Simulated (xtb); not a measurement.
methylselanylethene (C₃H₆Se), SMILES C=C[Se]C. All values are semi-empirical tight-binding results from xtb (GFN2-xTB unless named), good for trends rather than for accurate numbers. Geometry: GFN2-xTB. The values are those of a single conformer.

Optimised geometry:

Bond lengths (Å): C1–C2 1.322, C1–H5 1.077, C1–H6 1.077, C2–Se3 1.900, C2–H7 1.081, Se3–C4 1.956, C4–H8 1.088, C4–H9 1.086, C4–H10 1.088. Angles (°): C2–C1–H5 121.9, C2–C1–H6 121.3, H5–C1–H6 116.8, C1–C2–Se3 124.4, C1–C2–H7 122.4, Se3–C2–H7 113.1, C2–Se3–C4 96.9, Se3–C4–H8 109.3, Se3–C4–H9 107.5, Se3–C4–H10 109.3, H8–C4–H9 109.9, H8–C4–H10 110.8, H9–C4–H10 109.9.
Charge 0, spin multiplicity 1.

Computed properties:
| Quantity | Value |
|---|---|
| orbital gap | 3.75 eV |
| zero-point energy | 48.1 kcal/mol |
| G − E(el) at 298.15 K (modified RRHO) | 29.0 kcal/mol |
| static polarisability (D4 model) | 65.5 bohr³ |
| solvation energy, GFN2-xTB/ALPB(water) | -1.4 kcal/mol |
| solvation energy, GFN2-xTB/ALPB(ether) | -4.8 kcal/mol |

Computed atomic charges and the Wiberg bond orders between heavy atoms:
charges (e) C1 -0.09, C2 0.00, Se3 -0.17, C4 -0.07, H5 0.05, H6 0.05, H7 0.05, H8 0.06, H9 0.06, H10 0.06. Bond orders C1–C2 1.92, C2–Se3 1.09, Se3–C4 1.06.
